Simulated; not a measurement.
Ru(C5H4COMe)2 (C₁₄H₁₄O₂Ru), relaxed as a singlet with RKS PBE-D4/def2-SVP, starting from the GFN2-xTB geometry. Force threshold 0.03 eV/Å.

In the def2 sets Ru takes a core potential; there is no spin–orbit coupling. The relaxation made no stability test and no search for a lower SCF solution.

Start:

```xyz
31

Ru   -0.001   -0.005    0.003
C     1.732   -0.749    1.159
C     2.910   -1.489    0.679
C     4.069   -0.642    0.202
O     2.958   -2.701    0.691
C     0.535   -1.370    1.656
C    -0.306   -0.361    2.179
C     0.344    0.897    2.004
C     1.592    0.668    1.367
H     4.843   -1.285   -0.208
H     3.735    0.062   -0.557
H     4.478   -0.081    1.040
H     0.391   -2.439    1.736
H    -1.227   -0.524    2.724
H     0.012    1.840    2.417
H     2.369    1.410    1.236
C    -1.892    0.113   -1.142
C    -3.276    0.042   -0.648
C    -3.891    1.359   -0.227
O    -3.893   -1.001   -0.609
C    -1.137   -1.022   -1.599
C     0.077   -0.555   -2.154
C     0.103    0.867   -2.038
C    -1.098    1.284   -1.407
H    -4.875    1.179    0.197
H    -3.259    1.854    0.508
H    -3.989    2.008   -1.095
H    -1.518   -2.033   -1.633
H     0.805   -1.157   -2.680
H     0.839    1.522   -2.486
H    -1.430    2.310   -1.315
```

```tsv
step	energy (eV)	largest force component (eV/Å)	SCF passes
1	-21389.3551	1.082	27
2	-21389.6786	0.391	22
3	-21389.7101	0.529	22
4	-21389.7322	0.234	22
5	-21389.7400	0.073	23
6	-21389.7433	0.031	23
7	-21389.7442	0.030	24
8	-21389.7444	0.015	25
```

Force components are those of the run's own axes.

End:

Cartesian coordinates in Å:
```
Ru 0.0046 0.0183 0.0001
C 1.6314 -0.7172 1.2234
C 2.7525 -1.4738 0.5979
C 3.9235 -0.6598 0.0747
O 2.7191 -2.6967 0.5151
C 0.3954 -1.3295 1.6659
C -0.4788 -0.2849 2.1153
C 0.2008 0.9781 1.9560
C 1.5031 0.7188 1.4028
H 4.6420 -1.3321 -0.4274
H 3.5748 0.1189 -0.6340
H 4.4332 -0.1348 0.9095
H 0.1953 -2.4068 1.6502
H -1.4965 -0.4231 2.5017
H -0.1993 1.9634 2.2253
H 2.2710 1.4706 1.1856
C -1.7891 0.0916 -1.2088
C -3.1287 -0.0153 -0.5649
C -3.7684 1.2783 -0.0906
O -3.6780 -1.1030 -0.4289
C -0.9962 -1.0519 -1.6114
C 0.2642 -0.5672 -2.0949
C 0.2669 0.8725 -1.9966
C -0.9967 1.2858 -1.4472
H -4.7153 1.0495 0.4303
H -3.0855 1.8276 0.5892
H -3.9752 1.9462 -0.9528
H -1.3310 -2.0934 -1.5482
H 1.0905 -1.1879 -2.4642
H 1.0838 1.5377 -2.3029
H -1.3136 2.3203 -1.2703
```

By distances, no bond broke or formed. The bond that changes most is Ru1–C17, from 2.21 to 2.16 Å (atoms count from 1).

No frequencies were taken in this run, so the end may be a saddle point.

Hardware: 2 threads of AMD EPYC 7R13 on a shared host and a share (18 GiB) of an NVIDIA H100 80GB HBM3. Wall time 26 s, peak host memory 1 GiB.
